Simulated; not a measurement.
Reactions of C$_{6}$N$_{4}$, SMILES `N#CC(C#N)=C(C#N)C#N`.

Isolated molecules relaxed with PBE0-D4/def2-TZVP; ΔE leaves out vibrations. CBS: MP2 limit from def2 TZ/QZ plus the TZ coupled-cluster correction, frozen cores. This one scheme is used for every species, atoms too. No spin–orbit coupling; open shells (•) take unrestricted orbitals. Spin–orbit coupling would lower the free atoms: a little for C. Bonds to Ga are less sure, by a few kJ/mol each and by 10 to 20 or more in all where they break to atoms, as the def2 sets lack core-valence functions. Scalar relativity is left out up to krypton. Each species was taken in one conformer, which may not be the lowest.

```tsv
reaction	CCSD(T)/CBS(def2) (eV)
`N#CC(C#N)=C(C#N)C#N` + NH₃ → `N#CN` + `N#CC=C(C#N)C#N`	-0.05
`N#CC(C#N)=C(C#N)C#N` + `[OH][GaH2]` → `N#C[O][GaH2]` + `N#CC=C(C#N)C#N`	?
`N#CC(C#N)=C(C#N)C#N` + `CCOC` → `COCCC#N` + `N#CC=C(C#N)C#N`	?
`N#CC(C#N)=C(C#N)C#N` → 6 C• + 4 N•	57.28
`N#CC(C#N)=C(C#N)C#N` + H₂ → `N#CC=C(C#N)C#N` + `C#N`	-0.77
`N#CC(C#N)=C(C#N)C#N` + `O=CO` → `N#COC=O` + `N#CC=C(C#N)C#N`	0.75
```

Task: Fill in the missing values. (An estimate is asked.)

Result: The calculation gave: `N#CC(C#N)=C(C#N)C#N` + `[OH][GaH2]` → `N#C[O][GaH2]` + `N#CC=C(C#N)C#N`: +0.04 eV; `N#CC(C#N)=C(C#N)C#N` + `CCOC` → `COCCC#N` + `N#CC=C(C#N)C#N`: -0.39 eV.

Largest T1 diagnostic: 0.017, for `N#COC=O`.

Wall times of runs on species here: PBE0-D4/def2-TZVP vibrational analysis (11 runs), 0.15 s to 5.2 min each. They ran on 2 to 4 threads of various AMD EPYC and Arm Neoverse processors (where recorded), plus one NVIDIA H100 GPU for one of the runs. Some shared hosts and GPUs; development build.
